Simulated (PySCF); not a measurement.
C₆H₄Cl, charge +1, singlet, at a GFN2-xTB geometry (a state made from the parent by changing its charge); PySCF with CCSD/STO-3G.

Here is a job for PySCF.
```python
from pyscf import gto, scf, cc

mol = gto.M(
    atom='''
Cl    1.93825069    1.04882747    0.02645322
C     0.45458217    0.24089651    0.00614659
C     0.46445102   -1.19249117   -0.00999275
C    -0.76461497   -1.66688391   -0.02461017
C    -2.01873151   -1.25018804   -0.02933668
C    -1.96135740    0.16892572   -0.01285265
C    -0.78457867    0.88006295    0.00404910
H     1.38960991   -1.74343539   -0.00926089
H    -2.94210276   -1.79994508   -0.04250556
H    -2.92020087    0.67064053   -0.01439491
H    -0.81607190    1.96074060    0.01603603
''',
    basis='sto-3g',
    charge=1,
    verbose=3,
)

mf = scf.RHF(mol)
mf.kernel()

mycc = cc.CCSD(mf)
mycc.iterative_damping = 0.8
mycc.kernel()
print('E(CCSD) = %.10f' % mycc.e_tot)
mf.analyze()
```

Output, abridged:

```
converged SCF energy = -680.963765884067
E(CCSD) = -681.3898065333718  E_corr = -0.4260406493043571
E(CCSD) = -681.3898065334
**** MO energy ****
MO #1   energy= -103.945798829678  occ= 2
MO #2   energy= -11.4612239317431  occ= 2
MO #3   energy= -11.3721458272232  occ= 2
MO #4   energy= -11.3552709255316  occ= 2
MO #5   energy= -11.3529525070807  occ= 2
MO #6   energy= -11.323232031677   occ= 2
MO #7   energy= -11.303366396491   occ= 2
MO #8   energy= -10.6190818132749  occ= 2
MO #9   energy= -8.06366951102208  occ= 2
MO #10  energy= -8.05713254316954  occ= 2
MO #11  energy= -8.05704099136234  occ= 2
MO #12  energy= -1.41868459019523  occ= 2
MO #13  energy= -1.30869466403233  occ= 2
MO #14  energy= -1.2437051022154   occ= 2
MO #15  energy= -1.19347597753813  occ= 2
MO #16  energy= -1.03918292801105  occ= 2
MO #17  energy= -0.99366898674658  occ= 2
MO #18  energy= -0.918667149790023 occ= 2
MO #19  energy= -0.877241587681236 occ= 2
MO #20  energy= -0.810595241830146 occ= 2
MO #21  energy= -0.799033680187414 occ= 2
MO #22  energy= -0.781128656940956 occ= 2
MO #23  energy= -0.733644630121631 occ= 2
MO #24  energy= -0.704045517878642 occ= 2
MO #25  energy= -0.655727585011937 occ= 2
MO #26  energy= -0.593726464291593 occ= 2
MO #27  energy= -0.570758195799108 occ= 2
MO #28  energy= -0.519890157684111 occ= 2
MO #29  energy= -0.157220940193673 occ= 0
MO #30  energy= -0.027673415776576 occ= 0
MO #31  energy= 0.000869847418331293 occ= 0
MO #32  energy= 0.191843465620543  occ= 0
MO #33  energy= 0.223672446235089  occ= 0
MO #34  energy= 0.351187361957538  occ= 0
MO #35  energy= 0.386341251560864  occ= 0
MO #36  energy= 0.423160833626125  occ= 0
 ** Mulliken atomic charges  **
charge of    0Cl =      0.04773
charge of    1C =      0.08355
charge of    2C =     -0.03689
charge of    3C =      0.37743
charge of    4C =     -0.01733
charge of    5C =      0.04187
charge of    6C =     -0.00116
charge of    7H =      0.14696
charge of    8H =      0.14368
charge of    9H =      0.10956
charge of   10H =      0.10461

WARN: System has nonzero charge 1; the dipole moment is origin-dependent.
Location of origin: [0. 0. 0.]

Dipole moment(X, Y, Z, Debye): -4.76590, -4.51807, -0.08698
```
